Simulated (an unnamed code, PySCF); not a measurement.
The unnamed-code input:
Unnamed-code input:
```yaml
crystal:
  periodic: [false, false, false]
  atoms:
    - {symbol: Si, position_ang: [-0.00000000, 0.00000000, 0.00000000]}
    - {symbol: H, position_ang: [-0.62465416, 1.32501273, -0.00175115]}
    - {symbol: H, position_ang: [1.45896702, -0.12200863, -0.04882359]}
    - {symbol: H, position_ang: [-0.83431286, -1.20300410, 0.05057475]}
basis:
  gaussian:
    orbitals: def2-SVP
hamiltonian:
  xc: cam_b3lyp
total_charge: 1
accuracy: high
```

### Question
Give the equivalent PySCF input.

### Answer
Several could match; the one computed here: 
```python
from pyscf import gto, scf, dft

mol = gto.M(
    atom='''
Si   -0.000000    0.000000    0.000000
H    -0.624654    1.325013   -0.001751
H     1.458967   -0.122009   -0.048824
H    -0.834313   -1.203004    0.050575
''',
    basis='def2-svp',
    charge=1,
    spin=0,
    verbose=4,
)

mf = dft.RKS(mol)
mf.xc = 'camb3lyp'
mf.grids.atom_grid = (99, 590)
mf.grids.prune = None
mf.kernel()
```

Both were run: the unnamed code gave -290.834302 Eh and PySCF -290.834302 Eh, 0.000 mEh apart.
